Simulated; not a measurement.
Kinetic energies: the exact non-interacting value of the Kohn-Sham orbitals and orbital-free approximations, as 100 (|E| - |E exact|)/|E exact|, negative where the magnitude is too small. Species: Bh [Rn] 5f14 6d5 7s2; Xe [Xe]. Calculated with a radial shooting solver on a logarithmic mesh with Libxc functionals: non-relativistic Kohn-Sham, exchange-only LDA, spin-polarised, spherical densities, point nucleus. Every spin shell is full or empty, so the densities are truly spherical. Functionals are evaluated on that one density, not self-consistently.

| functional | Bh | Xe |
|---|---|---|
| exact (hartree) | 36715.9 | 7223.66 |
| Thomas-Fermi | -4.19 | -5.19 |
| TF + vW | +27.88 | +35.29 |
| LC94 | +0.04 | +0.05 |
| APBEK | +0.05 | +0.10 |
| Perdew 92 | -0.62 | -0.68 |
| LKT | +14.26 | +18.58 |
| DePristo-Kress | -0.20 | -0.12 |
| Ernzerhof | -0.45 | -0.43 |

Of two timed runs behind this, the shorter took 0.19 s of wall time and the longer 0.32 s, on one thread (processor not recorded).
